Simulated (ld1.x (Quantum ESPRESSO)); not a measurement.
**Building the RRKJ potential for caesium (Cs) (PBE, fully relativistic).**

Cs (Z = 55), norm-conserving RRKJ (Kleinman–Bylander form), made with ld1.x (Quantum ESPRESSO) 7.5 (PBE, fully relativistic). Core [Xe], reference 5d0 6s1 6p0. Waves: 6s (bound): rc 3.65 bohr; 6p (bound, empty): rc 3.40 bohr; 5d (bound, empty): rc 4.20 bohr. Local part: all-electron potential smoothed inside 2.75 bohr (lloc = -2). Core correction: none.

Open shells are filled in proportion to 2j + 1 (rel_dist='average').

All-electron outer shells of the reference configuration (PBE, scalar-relativistic, ld1.x):

```tsv
shell	level (eV)	outermost node (bohr)	outermost maximum (bohr)
5s	-26.73	0.82	1.54
5p	-13.52	0.89	1.79
6s	-2.09	2.11	4.80
6p	-0.74	2.61	6.72
5d	-0.38	1.06	3.51
```

(1) Does the generator finish with these settings?

Answers

(1) No. ld1.x (Quantum ESPRESSO) 7.5 stopped with "compute_chi: n is too large": the Bessel-function wave could not be built (negative determinant in compute_phi), and the routine for χ then failed on it.

The calculation behind this lasted 0.13 s of wall time on one thread (processor not recorded).
